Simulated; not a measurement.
The multiplicity was assumed; other spin states weren't computed. def2 core potentials replace the inner electrons of Hf, Zr.

B3LYP has the VWN-RPA correlation part, as in Gaussian. 

Z-matrix (Å, degrees):
```
O
Zr 1 2.0755
O 2 2.0810 1 90.20
Zr 3 2.0810 2 117.11 1 73.43
O 4 2.0756 3 90.21 2 -73.43
Zr 3 2.0811 2 117.11 1 -73.43
O 6 2.0755 3 90.20 2 73.43
Hf 5 2.0837 4 117.19 3 -73.66
Hf 5 2.0837 4 117.19 3 73.66
Hf 7 2.0837 6 117.19 3 -73.67
O 8 2.2336 5 142.34 4 -5.30
C 11 1.2688 8 132.74 5 53.07
O 12 1.2676 11 127.51 8 -5.24
H 12 1.1198 13 116.26 6 -175.29
O 9 2.2337 5 142.34 4 5.30
C 15 1.2688 9 132.75 5 -53.05
O 16 1.2676 15 127.51 9 5.22
H 16 1.1198 17 116.26 2 175.30
O 9 2.2337 5 83.28 4 69.24
C 19 1.2688 9 132.74 5 -28.10
O 20 1.2676 19 127.51 9 -5.25
H 20 1.1198 21 116.26 4 -175.28
O 10 2.2337 7 142.35 6 -5.28
C 23 1.2688 10 132.74 7 53.08
O 24 1.2676 23 127.51 10 -5.27
H 24 1.1198 25 116.26 2 -175.28
O 8 2.2338 5 83.27 4 -69.24
C 27 1.2688 8 132.75 5 28.11
O 28 1.2676 27 127.51 8 5.24
H 28 1.1198 29 116.26 4 175.28
O 10 2.2338 7 83.28 6 -69.24
C 31 1.2688 10 132.74 7 28.11
O 32 1.2676 31 127.51 10 5.24
H 32 1.1198 33 116.26 6 175.29
O 10 2.2370 7 83.22 6 -143.75
C 35 1.2682 10 132.86 7 -27.97
O 36 1.2682 35 127.44 10 -5.45
H 36 1.1196 37 116.28 8 -175.25
O 8 2.2370 5 83.22 4 -143.75
C 39 1.2682 8 132.86 5 -27.98
O 40 1.2682 39 127.44 8 -5.43
H 40 1.1196 41 116.28 9 -175.25
O 9 2.2370 5 142.10 4 -152.51
C 43 1.2682 9 132.86 5 53.20
O 44 1.2682 43 127.44 9 -5.45
H 44 1.1196 45 116.28 10 -175.23
O 2 2.2395 1 142.22 10 -5.39
C 47 1.2681 2 132.70 1 53.42
O 48 1.2681 47 127.52 2 -5.59
H 48 1.1199 49 116.24 6 -175.10
O 6 2.2395 7 142.23 8 -5.38
C 51 1.2681 6 132.70 7 53.41
O 52 1.2681 51 127.52 6 -5.61
H 52 1.1199 53 116.24 4 -175.08
O 4 2.2395 5 142.22 8 -152.71
C 55 1.2681 4 132.70 5 53.42
O 56 1.2681 55 127.52 4 -5.61
H 56 1.1199 57 116.24 2 -175.09
O 10 2.2739 7 70.00 6 4.96
H 59 0.9733 10 116.92 7 -131.21
O 9 2.2740 5 70.00 4 -4.96
H 61 0.9733 9 116.91 5 131.20
O 8 2.2740 5 70.00 4 4.96
H 63 0.9733 8 116.91 5 -131.21
O 9 2.2800 5 69.95 4 -142.23
H 65 0.9732 9 115.74 5 -131.20
```
Charge 0, multiplicity 1.

Problem. What total energy, dipole moment, HOMO, HOMO–LUMO gap and LUMO does B3LYP-D3(BJ)/def2-SVP // PBE-D3(BJ)/def2-SVP give?

Solution. 
```yaml
total_energy: -3159.6997 Ha
dipole_moment: 0.09 D
HOMO: -7.80 eV
HOMO–LUMO gap: 6.07 eV
LUMO: -1.72 eV
```
